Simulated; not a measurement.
Someone proposes this structure and relaxes it. Mo3S2, start arrangement: trapezoid, atoms in the order S-Mo-S-Mo-Mo.

```xyz
5

S     -2.5989    -0.9044     0.0000
Mo    -1.2995     1.3566     0.0000
S      0.0000    -0.9044     0.0000
Mo     1.2995     1.3566     0.0000
Mo     2.5989    -0.9044     0.0000
```
Charge 0, spin multiplicity 1.

### Question
What does the optimisation end at, by B3LYP (VWN5)-D3(BJ)/def2-TZVP with def2 ECPs, restricted as run?

### Answer
After 18 energy evaluations the energy has fallen by 192.0 kcal/mol and the atoms rearrange to a network that is planar, 6 bonds (1 Mo with 2 neighbours, 1 Mo with 3 neighbours, 1 Mo with 4 neighbours, 1 S with 1 neighbour, 1 S with 2 neighbours). Against the start: No longer counted as bonds: S3–Mo4 (2.61 → 3.47 Å). Newly counted as bonds: Mo2–Mo5 (4.51 → 2.87 Å). The end point (Cs): first-order saddle, 67i cm⁻¹. The lowest imaginary mode moves mainly S3, S1, Mo2. The symmetry of the start probably held the run here.
Followed downhill from there, the structure relaxes by a further 5.02 kcal/mol and now the bonds are those of the previous point: three-dimensional, 6 bonds (1 Mo with 2 neighbours, 1 Mo with 3 neighbours, 1 Mo with 4 neighbours, 1 S with 1 neighbour, 1 S with 2 neighbours) (now against before: Mo–Mo 2.09/2.30/2.66 against 2.15/2.22/2.87 Å; Mo–S 2.15/2.27/2.42 against 2.15/2.31/2.34 Å; sorted bond angles differing by up to 22°; S–Mo–Mo–S torsions 123° against 180°). The end point (C1): minimum.

Final geometry:
```xyz
5

S     -2.5666     0.6484    -0.1547
Mo    -0.6801    -0.2209     0.4004
S      0.5974    -1.8919    -0.4553
Mo     0.6780     1.5034    -0.2877
Mo     1.9713    -0.0390     0.2732
```

Another start of this set ends 9.35 kcal/mol lower at this level (three-dimensional, 8 bonds (1 Mo with 3 neighbours, 2 Mo with 4 neighbours, 1 S with 2 neighbours, 1 S with 3 neighbours); Cs). Spin–orbit coupling is left out, which matters for heavy atoms. The multiplicity was held at 1; other spin states were not compared, and one may lie lower. Bonds are judged by distance (1.2 times the sum of covalent radii, 1.32 for bridging hydrogen, 1.5 where pieces are held stiffly; atoms across a flat four-ring of two O, N, S or halogen bridges, and doubly bridged s-block atoms, are not joined).
